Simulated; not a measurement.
Consider the formal exchange of groups at the In–H bond: `C[N](C)[InH][OH]` + `CC(C)CCl` → `C[N](C)[In]([OH])[Cl]` + `CC(C)C`.

Gas-phase electronic energies from the program, PBE0-D4/def2-TZVP geometries. CBS: MP2 limit from def2 TZ/QZ plus the TZ coupled-cluster correction, frozen cores. def2 core potentials past Kr. For In outer-core shells are correlated without core-valence functions, which leaves a few kJ/mol of doubt a bond. One conformer a species, not always the lowest.

`C[N](C)[InH][OH]`:

```xyz
13

C    -1.367    0.362   -0.240
N     0.063    0.331   -0.070
C     0.690    1.604   -0.295
In    1.026   -1.348    0.430
O    -0.375   -2.753    0.599
H    -1.841    1.072    0.455
H    -1.646    0.673   -1.259
H    -1.800   -0.624   -0.060
H     0.312    2.374    0.396
H     0.507    1.975   -1.316
H     1.773    1.543   -0.158
H     2.687   -1.595    0.678
H    -0.031   -3.615    0.842
```

`CC(C)CCl`:

Z-matrix (Å, degrees):
```
C
C 1 1.524
H 1 1.092 2 110.6
H 1 1.094 2 110.9 3 -119.2
H 1 1.093 2 111.7 3 120.2
C 2 1.519 1 111.3 3 57.7
C 2 1.517 1 108.6 3 -178.5
H 2 1.096 1 108.6 3 -62.0
H 6 1.092 2 110.7 1 -59.6
H 6 1.091 2 111.4 1 180.0
H 6 1.095 2 110.6 1 59.8
Cl 7 1.787 2 112.9 1 173.0
H 7 1.090 2 111.2 1 53.8
H 7 1.092 2 111.1 1 -67.5
```

`C[N](C)[In]([OH])[Cl]`:

Z-matrix (Å, degrees):
```
C
N 1 1.441
H 1 1.092 2 111.3
H 1 1.100 2 111.4 3 120.2
H 1 1.100 2 111.4 3 -120.1
C 2 1.440 1 114.0 3 180.0
In 2 1.984 1 122.8 3 -0.4
H 6 1.092 2 111.2 1 -180.0
H 6 1.100 2 111.4 1 -59.9
H 6 1.100 2 111.5 1 59.9
O 7 1.971 2 122.2 1 0.4
Cl 7 2.325 2 119.7 1 -179.8
H 11 0.960 7 111.8 2 180.0
```

`CC(C)C`:

Cartesian coordinates in Å:
```
C -1.024 0.279 0.987
C -0.213 0.175 -0.296
C 0.016 -1.280 -0.679
C 1.109 0.918 -0.167
H -1.218 1.322 1.252
H -1.987 -0.229 0.892
H -0.486 -0.181 1.821
H -0.790 0.649 -1.101
H 0.590 -1.797 0.097
H 0.574 -1.364 -1.615
H -0.930 -1.814 -0.802
H 1.685 0.872 -1.095
H 1.722 0.479 0.626
H 0.952 1.971 0.080
```

```csv
species,CCSD(T)/CBS(def2) energy (Eh)
`C[N](C)[InH][OH]`,-400.60971
`CC(C)CCl`,-617.42133
`C[N](C)[In]([OH])[Cl]`,-859.85153
`CC(C)C`,-158.24397
```

**Question.** Work out ΔE.

**Answer.** ΔE = (-859.85153) + (-158.24397) − (-400.60971) − (-617.42133) = -0.06446 Eh = -169.2 kJ/mol.

Largest T1 diagnostic among the species: 0.016.

The D4 term adds +3.3 kJ/mol with B3LYP and +1.5 kJ/mol with PBE0; it sums over pairs of atoms, weighted by their polarisabilities, and B3LYP, whose exchange is more repulsive, gets the larger term. From PBE to PBE0 (25 % exact exchange), in def2-TZVPP and without D4, ΔE moves by −6.4 kJ/mol. In def2-TZVPP, CCSD(T) changes the Hartree–Fock value by +22.2 kJ/mol (the triples alone add +2.9 kJ/mol) and MP2 changes it by +18.5 kJ/mol.

B3LYP here is the variant with VWN-RPA as its local correlation; programs differ in this.

Wall times of runs on species here (13 to 14 atoms): PBE0-D4/def2-TZVPP single point (4 runs), 1.4 to 4.6 s each on 2 to 4 threads, plus one NVIDIA H100 GPU for 2 of the runs; CCSD(T)/def2-TZVPP single point (4 runs), 4.3 s to 4.3 min each on 2 to 4 threads, plus one NVIDIA H100 GPU for 2 of the runs; PBE0-D4/def2-TZVP relaxation (4 runs), 7 to 33 s each on 2 to 4 threads, plus one NVIDIA H100 GPU for 2 of the runs; PBE0-D4/def2-TZVP vibrational analysis (3 runs), 60 s to 5 min each on 2 to 4 threads, plus one NVIDIA H100 GPU for one of the runs. They ran on various AMD EPYC and Intel Xeon processors. The hosts and some GPUs were shared, and the program was a development build.
